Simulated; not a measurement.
Coulomb parameter of the 5f shell of the nobelium ion No+ in the model configuration [Rn] 5f13 6d1 7s1, as a second difference U = [E(n + 0.25) + E(n - 0.25) - 2 E(n)] / (0.25)^2 with all orbitals relaxed. "Bare": the charge of the atom changes with n. "Screened": the 6d shell takes up the change at fixed total charge, which measures U(5f,5f) + U(6d,6d) - 2 U(5f,6d). All-electron calculation, scalar-relativistic Kohn-Sham, LDA (Slater exchange, Perdew-Wang correlation), spin-unpolarised, spherical densities, finite nucleus; Fermi nuclear charge, rms radius 5.9 fm (estimated from 0.836 A^(1/3) + 0.57 fm). Program: a radial shooting solver on a logarithmic mesh with Libxc functionals. Estimate both.

Answer. U(bare) = 13.695 eV, U(screened by 6d) = 3.638 eV, against the Slater integral F0(5f,5f) = 24.432 eV with frozen orbitals.

Time and hardware: 5 timed runs behind this needed 0.19 s of wall time each, on one thread of Arm Neoverse V2. The hosts were shared, so the times are rough.
